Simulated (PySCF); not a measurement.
## The 9-electron isoelectronic series, non-relativistic

All values are computed (PySCF 2.14, energy differences of UHF-based or UKS calculations, no spin-orbit coupling). Each ion has its own even-tempered basis scaled to its charge (18s11p6d5f5g for the first); frozen: nothing. Ionisation energies in eV, correlation energies of the ion in mhartree.

```csv
ion,configuration,UHF,LDA,PBE,PBE0,r2SCAN,MP2 (all electrons),E_corr MP2,"NIST (with spin-orbit, Breit and QED)"
Ti(13+),[He] 2s2 2p5 (2P),861.33,862.38,862.59,862.72,863.61,862.91,-316.5,864 ± 1.2 (s)
Ni(19+),[He] 2s2 2p5 (2P),1640.9,1641.2,1641.8,1642.1,1643.4,1642.5,-321.4,1646 ± 3 (s)
Se(25+),[He] 2s2 2p5 (2P),2665.5,2665.1,2666.2,2666.5,2668.2,2667.2,-325.1,2674 ± 5 (s)
Sr(29+),[He] 2s2 2p5 (2P),3484.8,3483.8,3485.1,3485.5,3487.5,3486.4,-326.3,3497 ± 6 (s)
Sn(41+),[He] 2s2 2p5 (2P),6595.6,6593.0,6595.3,6595.9,6598.7,6597.2,-330.1,6631 ± 10 (s)
Ba(47+),[He] 2s2 2p5 (2P),8518.4,8514.9,8517.8,8518.4,8521.6,8520.0,-331.3,8565 ± 4 (t)
Sm(53+),[He] 2s2 2p5 (2P),10686.1,10681.8,10685.2,10685.9,10689.5,10687.8,-331.9,10762 ± 5 (t)
Er(59+),[He] 2s2 2p5 (2P),13098.8,13093.5,13097.5,13098.3,13102.3,13100.4,-332.9,13217 ± 7 (t)
W(65+),[He] 2s2 2p5 (2P),15756.3,15750.2,15754.7,15755.6,15760.0,15758.0,-333.1,15896 ± 11 (s)
Hg(71+),[He] 2s2 2p5 (2P),18658.8,18651.8,18656.8,18657.8,18662.6,18660.4,-333.6,18910 ± 60 (t)
Rn(77+),[He] 2s2 2p5 (2P),21806.2,21798.2,21803.8,21804.9,21810.1,21807.8,-334.3,22160 ± 120 (t)
U(83+),[He] 2s2 2p5 (2P),25198.5,25189.6,25195.8,25196.9,25202.6,25200.1,-334.4,25680 ± 190 (t)
Cf(89+),[He] 2s2 2p5 (2P),28835.7,28825.9,28832.6,28833.9,28839.9,28837.3,-334.8,29500 ± 300 (t)
Rf(95+),[He] 2s2 2p5 (2P),32717.8,32707.0,32714.4,32715.7,32722.1,32719.4,-335.2,33600 ± 400 (t)
Ds(101+),[He] 2s2 2p5 (2P),36844.8,36833.1,36841.0,36842.5,36849.3,36846.4,-335.7,37900 ± 500 (t)
```

Q: Interpolate the row of Ru(35+).

A: configuration [He] 2s2 2p5 (2P); UHF 4917.7; LDA 4915.9; PBE 4917.8; PBE0 4918.2; r2SCAN 4920.6; MP2 (all electrons) 4919.3; E_corr MP2 -328.4; NIST (with spin-orbit, Breit and QED) 4939 ± 8 (s).

Each ion has its own basis, so a series isn't perfectly smooth.

NIST values marked (s) are semi-empirical, (t) theoretical. Open shells are high-spin determinants of the terms that Hund's rules give.

All relativistic terms are absent from the calculated values; where these lie close to NIST, scalar and spin-orbit shifts of opposite sign can cancel.
